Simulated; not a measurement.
Values are calculated unless marked as measured or tabulated.
Pt60+, 18 electrons, occupied as [Ne] 3s1.5 3p6 4f0.5 (fractional occupations, a model configuration).

Level of theory: Dirac Kohn-Sham, RPBE, spin-unpolarised, spherical densities, finite nucleus; open shells fill j = l - 1/2 first; Fermi nuclear charge, rms radius 5.427 fm (a radial shooting solver on a logarithmic mesh with Libxc functionals).

Energy parts (eV):
part                      energy
total                 -395238.92
kinetic                464319.60
electron-nucleus      -897319.13
Hartree                 42951.52
exchange-correlation    -5190.91

Orbitals (lengths in bohr, moments of r in powers of bohr; r(90%) holds 90 % of the orbital's charge):
orbital  occ.  eigenvalue (eV)  r(90%)  small-component weight
1s1/2       2        -82922.46  0.0313                8.75e-02
2s1/2       2        -18251.84   0.111                2.03e-02
2p1/2       2        -17729.69  0.0973                2.03e-02
2p3/2       4        -15971.11   0.108                1.82e-02
3s1/2     1.5        -7136.047   0.255                7.79e-03
3p1/2       2        -6936.739   0.245                7.71e-03
3p3/2       4        -6480.552   0.262                7.15e-03
3d3/2       0        -6207.446   0.231                6.95e-03
3d5/2       0        -6101.737   0.235                6.80e-03
4s1/2       0        -3738.698   0.466                3.92e-03
4p1/2       0        -3651.695   0.460                3.88e-03
4p3/2       0        -3477.323   0.482                3.67e-03
4f5/2     0.5        -3218.302   0.410                3.38e-03
4f7/2       0        -3201.954   0.413                3.36e-03
5f5/2       0        -2042.740   0.714                2.12e-03
5f7/2       0        -2034.319   0.717                2.11e-03

The highest occupied level is 4f5/2 at -3218.3 eV. The configuration is held as typed, so some empty levels lie below it. Summed over all electrons, <r^2> = 0.3457 bohr^2, which gives a Langevin (diamagnetic) susceptibility term of -0.274 x 10^-6 cm^3/mol. The electron density at the nucleus is 1.957e+06 e/bohr^3.

The calculation behind this took 0.07 s (wall time) on one thread (processor not recorded).
